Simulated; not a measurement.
Input (CCSD(T)/6-31G):

Input:
```yaml
crystal:
  periodic: [false, false, false]
  atoms:
    - {symbol: K, position_ang: [-0.00000000, -0.00000000, -0.77636802]}
    - {symbol: O, position_ang: [0.00000000, 0.00000000, 1.53236270]}
    - {symbol: H, position_ang: [0.00000000, 0.00000000, 2.49209083]}
basis:
  gaussian:
    orbitals: 6-31G
total_charge: -1
magnetization: {spin_polarized: true, initial_magnetization: 1}
correlation: {method: ccsd_t, electrons: outside_noble_gas}
```

Output:

```
Functional definition: HF
integrals: 0.01 GiB planned
401 factors; integrals over basis functions are off by at most 3.5e-4 eV
mean field: 0.09 GiB planned
mean field evaluation 1: about -18347.7045 eV, gradient 3.1e1 eV
mean field evaluation 2: about -18347.8811 eV, gradient 3.1e1 eV
mean field evaluation 4: about -18354.0205 eV, gradient 1.3e1 eV
mean field evaluation 8: about -18355.1180 eV, gradient 8.6e-1 eV
mean field evaluation 16: about -18355.2350 eV, gradient 2.3e-6 eV
mean field evaluation 32: about -18353.0947 eV, gradient 6.7e-1 eV
mean field evaluation 64: about -18353.2187 eV, gradient 8.6e-7 eV
mean field evaluation 96: about -18353.3463 eV, gradient 1.2e-6 eV
mean field evaluation 128: about -18353.5417 eV, gradient 2.1e0 eV
mean field evaluation 160: about -18352.8577 eV, gradient 2.9e0 eV
mean field evaluation 192: about -18352.8208 eV, gradient 1.1e1 eV
mean field evaluation 224: about -18352.6018 eV, gradient 4.2e0 eV
mean field evaluation 256: about -18355.1293 eV, gradient 1.3e-1 eV
mean field evaluation 288: about -18353.2180 eV, gradient 7.5e-2 eV
mean field evaluation 320: about -18353.3084 eV, gradient 4.2e-4 eV
mean field evaluation 352: about -18353.3083 eV, gradient 5.6e-2 eV
mean field evaluation 384: about -18351.6464 eV, gradient 1.3e1 eV
mean field evaluation 416: about -18352.5640 eV, gradient 2.9e-2 eV
mean field evaluation 448: about -18352.5492 eV, gradient 6.5e-4 eV
mean field evaluation 480: about -18352.3896 eV, gradient 6.8e-1 eV
mean field evaluation 512: about -18352.0089 eV, gradient 5.0e-1 eV
mean field evaluation 544: about -18352.0716 eV, gradient 7.6e0 eV
mean field evaluation 576: about -18352.2078 eV, gradient 2.3e0 eV
mean field evaluation 608: about -18352.9110 eV, gradient 7.6e-1 eV
mean field evaluation 640: about -18352.8208 eV, gradient 1.1e1 eV
mean field evaluation 672: about -18355.2350 eV, gradient 6.3e-3 eV
mean field evaluation 704: about -18353.7047 eV, gradient 8.3e0 eV
mean field evaluation 736: about -18352.7550 eV, gradient 2.1e-1 eV
mean field evaluation 768: about -18351.6518 eV, gradient 9.4e-1 eV
mean field evaluation 800: about -18352.5492 eV, gradient 3.5e-3 eV
mean field evaluation 832: about -18353.3418 eV, gradient 2.0e-1 eV
mean field evaluation 864: about -18352.9987 eV, gradient 1.5e0 eV
mean field evaluation 896: about -18353.3084 eV, gradient 9.0e-3 eV
mean field evaluation 928: about -18353.1187 eV, gradient 5.1e-5 eV
mean field evaluation 960: about -18351.8212 eV, gradient 6.6e-2 eV
mean field evaluation 992: about -18352.2543 eV, gradient 7.2e-1 eV
mean field evaluation 1024: about -18351.8882 eV, gradient 4.6e-2 eV
mean field evaluation 1056: about -18352.5342 eV, gradient 2.7e-2 eV
mean field evaluation 1088: about -18352.6437 eV, gradient 1.5e1 eV
mean field evaluation 1120: about -18355.2320 eV, gradient 2.3e-1 eV
mean field evaluation 1152: about -18353.6832 eV, gradient 6.3e-4 eV
mean field evaluation 1184: about -18353.0761 eV, gradient 2.2e0 eV
mean field evaluation 1216: about -18354.2918 eV, gradient 1.8e-2 eV
mean field evaluation 1248: about -18352.5477 eV, gradient 7.8e-2 eV
mean field evaluation 1280: about -18352.4488 eV, gradient 5.6e-1 eV
mean field evaluation 1312: about -18352.5344 eV, gradient 3.7e-3 eV
mean field evaluation 1344: about -18352.6320 eV, gradient 4.4e0 eV
mean field evaluation 1376: about -18353.2187 eV, gradient 6.5e-6 eV
mean field -18355.23504863 eV, -674.5424464120 hartree, gradient 5.9e-6 eV, S^2 0.750218; 24 other end points of the search recorded, 0 dependent functions left out
determinant -18355.23504863 eV, -674.5424464120 hartree, with singles and doubles -18358.98248068 eV, -674.6801619998 hartree
determinant -18354.29176313 eV, -674.5077813092 hartree, with singles and doubles -18358.04161919 eV, -674.6455859777 hartree
determinant -18353.68317946 eV, -674.4854162718 hartree, with singles and doubles -18357.53291390 eV, -674.6268914032 hartree
determinant -18353.34631581 eV, -674.4730367611 hartree, with singles and doubles -18356.39733137 eV, -674.5851595150 hartree
determinant -18353.30842527 eV, -674.4716443093 hartree, with singles and doubles -18356.38967824 eV, -674.5848782676 hartree
determinant -18353.21870632 eV, -674.4683471989 hartree, with singles and doubles -18355.93527157 eV, -674.5681791305 hartree
determinant -18353.14167903 eV, -674.4655164982 hartree, with singles and doubles -18355.83587487 eV, -674.5645263691 hartree
determinant -18353.11867643 eV, -674.4646711681 hartree, with singles and doubles -18356.46219814 eV, -674.5875433248 hartree
determinant -18352.75037626 eV, -674.4511363864 hartree, with singles and doubles -18356.47804856 eV, -674.5881258170 hartree
determinant -18352.56418144 eV, -674.4442938530 hartree, with singles and doubles -18355.59223519 eV, -674.5555727759 hartree
determinant -18352.54916366 eV, -674.4437419599 hartree, with singles and doubles -18355.82675731 eV, -674.5641913051 hartree
determinant -18352.53438964 eV, -674.4431990248 hartree, with singles and doubles -18355.82367294 eV, -674.5640779565 hartree
determinant -18352.05192295 eV, -674.4254687007 hartree, with singles and doubles -18354.74135216 eV, -674.5243034013 hartree
determinant -18351.90374364 eV, -674.4200232117 hartree, with singles and doubles -18354.63405233 eV, -674.5203602055 hartree
determinant -18351.88820880 eV, -674.4194523170 hartree, with singles and doubles -18354.63326013 eV, -674.5203310926 hartree
determinant -18351.86453791 eV, -674.4185824276 hartree, with singles and doubles -18354.60760022 eV, -674.5193881081 hartree
determinant -18351.82129424 eV, -674.4169932520 hartree, with singles and doubles -18354.50848856 eV, -674.5157458221 hartree
10 core orbitals not correlated, not the lowest: weight in the atoms' cores, before any rotation towards them, 0.966 or more for the frozen orbitals, at most 0.027 for the correlated occupied ones
reference -18355.23504863 eV, -674.5424464120 hartree; 5, 4 occupied and 25, 26 virtual orbitals, 401 factors
second order -3.65904924 eV of doubles, -0.00000000 eV of singles
coupled cluster: 0.07 GiB planned
cycle   1  -3.74493526 eV  change   -2.0e-2 eV  update   1.6e-2
cycle   2  -3.74982461 eV  change   -4.9e-3 eV  update   5.4e-3
cycle   3  -3.74992705 eV  change   -1.0e-4 eV  update   4.7e-3
cycle   4  -3.75047504 eV  change   -5.5e-4 eV  update   2.0e-3
cycle   5  -3.75083906 eV  change   -3.6e-4 eV  update   1.0e-3
cycle   6  -3.75090727 eV  change   -6.8e-5 eV  update   4.1e-4
cycle   7  -3.75093259 eV  change   -2.5e-5 eV  update   1.3e-4
cycle   8  -3.75093871 eV  change   -6.1e-6 eV  update   5.4e-5
cycle   9  -3.75093854 eV  change    1.6e-7 eV  update   1.8e-5
cycle  10  -3.75093744 eV  change    1.1e-6 eV  update   8.5e-6
perturbative correction -0.04810416 eV, -0.0017677954 hartree
Total energy: -18359.03409024 eV, -674.6820586159 hartree
```
